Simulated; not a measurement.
The numbers below are computed, except where a source is named.
Dispersion coefficients C6 (hartree bohr^6) between ground-configuration atoms and ions, from the Casimir-Polder integral (3/pi) of alpha_A(iw) alpha_B(iw). Level of theory: scalar-relativistic Kohn-Sham, LDA (Slater exchange, Perdew-Wang correlation), spin-polarised, spherical densities, finite nucleus; open shells are filled with parallel spins first (spin-orbit coupling, left out, can overturn this in heavy ions); Fermi nuclear charge, rms radius of each element as measured or else 0.836 A^(1/3) + 0.57 fm (a radial shooting solver on a logarithmic mesh with Libxc functionals). Response by self-consistent Sternheimer equations with the Hartree and adiabatic LDA kernel, the relativistic mass of each level held fixed and spin-orbit coupling left out. For heavy and open-shell atoms this level of theory can miss by tens of per cent.

C6,Rf2+,Fe+,Re2+,Rf,Sn,P+,Sg+
Rf2+,235.3,,,,,,
Fe+,162.6,115.8,,,,,
Re2+,132.9,88.77,78.24,,,,
Rf,509.4,371.5,271.3,1222,,,
Sn,376.7,271.9,202.2,880.8,642.0,,
P+,130.6,90.41,73.33,282.5,210.0,73.68,
Sg+,297.9,206.6,167.6,648.4,479.5,166.0,377.8

Static polarisabilities (bohr^3): Rf2+ ([Rn] 5f14 7s2) 27.25, Fe+ ([Ar] 3d6 4s1) 23.45, Re2+ ([Xe] 4f14 5d5) 12.39, Rf ([Rn] 5f14 6d2 7s2) 101.2, Sn ([Kr] 4d10 5s2 5p2) 59.42, P+ ([Ne] 3s2 3p2) 14.35, Sg+ ([Rn] 5f14 6d3 7s2) 34.99. The combination rule 2 Ca Cb / ((alpha_b/alpha_a) Ca + (alpha_a/alpha_b) Cb) gives 609.4 for Sg+-Rf, against 648.4 from the integral.

Cost: 7 timed runs behind this needed 1.2 to 7.4 s of wall time each (median 4.5 s), on one thread (processor not recorded).
